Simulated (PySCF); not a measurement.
**29Si chemical shifts**

Calculated, not measured (PySCF): GIAO PBE0/pcSseg-1 shieldings, structure optimised with GFN2-xTB. Rapidly exchanging positions averaged, non-relativistic, isolated molecule, one conformer.

Shieldings were converted by a linear fit to measured shifts: 29Si: δ = 279.94 − 0.822σ (rms 8.9 ppm, 72 shifts, 25.8 ppm with the 6 outliers that the fit left out vs TMS, solution or neat liquid). A few per cent of atoms miss by over 2 rms, more outside the fitted compound classes.

Task: Match the shifts -7.4, -33.7, -62.9, -76.0 ppm to `CC(C)c1cnc([SiH3])cp1`, `CC(=O)c1cn(C)nc1[SiH3]`, `CN([SiH2]P)c1ccccc1`, `C[Si](C)(C)c1ncccp1`.

Result: -7.4: C[Si](C)(C)c1ncccp1 (silicon bonded to 4 C); -33.7: CN([SiH2]P)c1ccccc1 (silicon bonded to N, P, 2 H); -62.9: CC(C)c1cnc([SiH3])cp1 (silicon bonded to C, 3 H); -76.0: CC(=O)c1cn(C)nc1[SiH3] (silicon bonded to C, 3 H).

Run times: 4 timed runs behind this (PBE0/pcSseg-1 NMR shielding; inputs of 20 to 22 atoms) took 34 s to 3.2 min of wall time each, on one thread of AMD EPYC 9R45 or Arm Neoverse V2 (where recorded). Some hosts were shared, so the times are rough.
